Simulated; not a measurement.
Mulliken charges of `F[C]1(S)[O][GeH2]1` from ωB97M-V/def2-TZVPP (PBE0-D4/def2-TZVP geometry).

| atom | x (Å) | y (Å) | z (Å) | charge (e) |
| --- | --- | --- | --- | --- |
| F1 | -1.441 | -1.029 | -0.506 | -0.175 |
| C2 | -0.637 | -0.053 | -0.004 | 0.193 |
| S3 | -1.286 | 1.578 | -0.374 | -0.091 |
| O4 | -0.310 | -0.223 | 1.298 | -0.377 |
| Ge5 | 1.233 | -0.452 | 0.256 | 0.234 |
| H6 | -1.412 | 1.358 | -1.692 | 0.112 |
| H7 | 2.232 | 0.660 | 0.568 | 0.050 |
| H8 | 1.712 | -1.896 | 0.398 | 0.054 |

Q: By hand: the dipole of these point charges (1 e Å = 4.8032 D).

A: Σ q r = (0.698, 0.087, -0.447) e Å, of length 0.833 e Å = 4.00 D.

Q: How does the dipole of the full density compare? (Estimate.)

A: The calculation gave: (0.605, 0.008, -0.351) e Å, 3.36 D; the point charges give 1.19 times that, at 6° from its direction.

Point charges leave out the atoms' own dipoles, such as those of lone pairs, and Mulliken's split depends on the basis, so the two needn't agree.

Wall-clock times of runs on this molecule (8 atoms): PBE0-D4/def2-TZVPP single point, 3 s; wB97M-V/def2-TZVPP single point, 11 s; PBE0-D4/def2-TZVP relaxation, 32 s. They ran on 4 threads of Arm Neoverse V1. The hosts were shared, and the program was a development build.
